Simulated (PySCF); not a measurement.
PySCF was given this input:
```python
from pyscf import gto, scf, mp

mol = gto.Mole()
mol.atom = '''
    F     0.00000000    0.00000000    0.00000000
'''
mol.basis = 'def2-svp'
mol.charge = 1
mol.spin = 2
mol.verbose = 4
mol.build()

mf = scf.UHF(mol)
mf = mf.density_fit(auxbasis='def2-universal-jkfit')
mf.kernel()

pt = mp.MP2(mf)
pt.kernel()
print('E(MP2) = %.10f' % pt.e_tot)
```

Q: What is the computed MP2 correlation energy (PySCF with DF-MP2/def2-SVP)?

A: -0.0963 Eh

Q: Estimate the total energy that DF-MP2/def2-SVP returns for this input.

A: -98.8007 Eh

Q: Predict the SCF-reference <S^2> from DF-MP2/def2-SVP.

A: 2.004

Q: Give the number of basis functions at the level DF-MP2/def2-SVP.

A: 14

Q: Predict the SCF-reference HOMO energy from DF-MP2/def2-SVP.

A: -35.77 eV

These values belong to the state on which the SCF converged, which isn't shown to be the lowest.
